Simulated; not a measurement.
Reactions of CH$_{6}$AlBS, SMILES `[CH3][AlH][BH]S`.

Calculated with an electronic-structure code (gas phase, PBE0-D4/def2-TZVP geometries, no zero-point term in ΔE). CBS: MP2 limit from def2 TZ/QZ plus the TZ coupled-cluster correction, frozen cores. This one scheme is used for every species. DFT in def2-TZVPP. For Se outer-core shells are correlated without core-valence functions, which leaves a few kJ/mol of doubt a bond. Scalar relativity is left out up to krypton. Each species was taken in one conformer, which may not be the lowest.

```json
{"reaction": "`[CH3][AlH][BH]S` + CH₃SH → `CSBS` + `[CH3][AlH2]`", "r2SCAN-D4 (eV)": "-1.09", "CCSD(T)/CBS(def2) (eV)": "-1.04"}
{"reaction": "`[CH3][AlH][BH]S` + `C1CC1` → `[CH3][AlH][CH]1CC1` + `BS`", "r2SCAN-D4 (eV)": "-0.27", "CCSD(T)/CBS(def2) (eV)": "-0.30"}
{"reaction": "`[CH3][AlH][BH]S` + `[SiH3]Cl` → `[CH3][AlH][SiH2]Cl` + `BS`", "r2SCAN-D4 (eV)": "-0.29", "CCSD(T)/CBS(def2) (eV)": "-0.27"}
{"reaction": "`[CH3][AlH][BH]S` + `C[SeH]` → `[CH3][AlH][Se]C` + `BS`", "r2SCAN-D4 (eV)": "-1.54", "CCSD(T)/CBS(def2) (eV)": "-1.55"}
{"reaction": "`[CH3][AlH][BH]S` + CH₃OH → `COBS` + `[CH3][AlH2]`", "r2SCAN-D4 (eV)": "-1.52", "CCSD(T)/CBS(def2) (eV)": "-1.50"}
{"reaction": "`[CH3][AlH][BH]S` + `[NH2][AlH2]` → `[CH3][AlH][NH][AlH2]` + `BS`", "r2SCAN-D4 (eV)": "-1.28", "CCSD(T)/CBS(def2) (eV)": "-1.29"}
{"reaction": "`[CH3][AlH][BH]S` + H₂ → `BS` + `[CH3][AlH2]`", "r2SCAN-D4 (eV)": "-0.37", "CCSD(T)/CBS(def2) (eV)": "-0.41"}
{"reaction": "`[CH3][AlH][BH]S` + `NBO` → `[CH3][AlH][O]BN` + `BS`", "r2SCAN-D4 (eV)": "-1.75", "CCSD(T)/CBS(def2) (eV)": "-1.76"}
{"reaction": "`[CH3][AlH][BH]S` + `O[SiH3]` → `[SiH3]OBS` + `[CH3][AlH2]`", "r2SCAN-D4 (eV)": "-1.42", "CCSD(T)/CBS(def2) (eV)": "-1.42"}
```

Largest T1 diagnostic: 0.015, for `BS`.

Wall-clock times of runs on species here (2 to 14 atoms): PBE0-D4/def2-TZVPP single point (20 runs), 0.05 to 9.6 s each; r2SCAN-D4/def2-TZVPP single point (20 runs), 0.2 to 12 s each; PBE0-D4/def2-TZVP relaxation (20 runs), 0.15 s to 7.7 min each; CCSD(T)/def2-TZVPP single point (20 runs), 0.1 s to 9.3 min each; PBE0-D4/def2-TZVP vibrational analysis (18 runs), 0.15 s to 5.8 min each. They ran on 2 to 4 threads of various AMD EPYC, Arm Neoverse and Intel Xeon processors (where recorded). Some hosts were shared, and the program was a development build.
